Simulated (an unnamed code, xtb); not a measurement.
# C5H6O2S: 6 structures ranked

6 gas-phase structures of C5H6O2S, from a drawn sample of its isomers (lower ones may exist). Each was relaxed with GFN2-xTB; where two conformers were screened, the lower at r2SCAN-D4/def2-SVP//GFN2-xTB is listed:

A. `O=C[C@@H]1CC(=O)CS1`, a singlet
B. `CCOC(=O)C=C=S`, a singlet
C. `O=C(O)[C@@H]1CC=CS1`, a singlet
D. `COc1cc(O)cs1`, a singlet
E. `O=COC1=CSCC1`, a singlet
F. `CC(=S)/C=C/C(=O)O`, a singlet

Task: Estimate their order in r2SCAN-D4/def2-SVP//GFN2-xTB energy at these geometries, lowest first.

Result: Calculated order at r2SCAN-D4/def2-SVP//GFN2-xTB: C (0.0), F (6.8), A (8.3), E (13.7), B (15.9), D (23.2) kcal/mol.

Energies above the lowest of each column, in kcal/mol; the last columns are at r2SCAN-D4/def2-SVP geometries and were run for some of them only (a dash: not run or not comparable):

```tsv
structure	GFN2-xTB	HF/STO-3G	r2SCAN-D4/def2-SVP//GFN2-xTB	r2SCAN-D4/def2-SVP	CCSD(T)/def2-SVP + ΔMP2/def2-TZVPP
C	0.0	0.0	0.0	0.0	0.0
F	15.4	43.3	6.8	7.3	9.1
A	12.4	0.8	8.3	8.6	9.6
E	3.4	0.5	13.7	13.8	–
B	17.4	33.5	15.9	16.7	–
D	5.9	9.3	23.2	–	–
```

Every level run on C puts it lowest or level with the lowest. Flexible structures stand in one conformer each, not always the lowest. Frequencies (GFN2-xTB) were run for A, C, F alone. ΔMP2 is the change of the MP2 energy from the smaller to the larger basis.

Over these structures GFN2-xTB departs from r2SCAN-D4/def2-SVP//GFN2-xTB by 7.7 kcal/mol on average once a common shift is removed. The r2SCAN-D4/def2-SVP//GFN2-xTB energy: about 1.7 s on a shared host (unnamed code, xtb 6.7.1).

Hardware for the timed runs behind this: 4 threads of Arm Neoverse V2. The machines were shared with other jobs. The unnamed code was a development build.
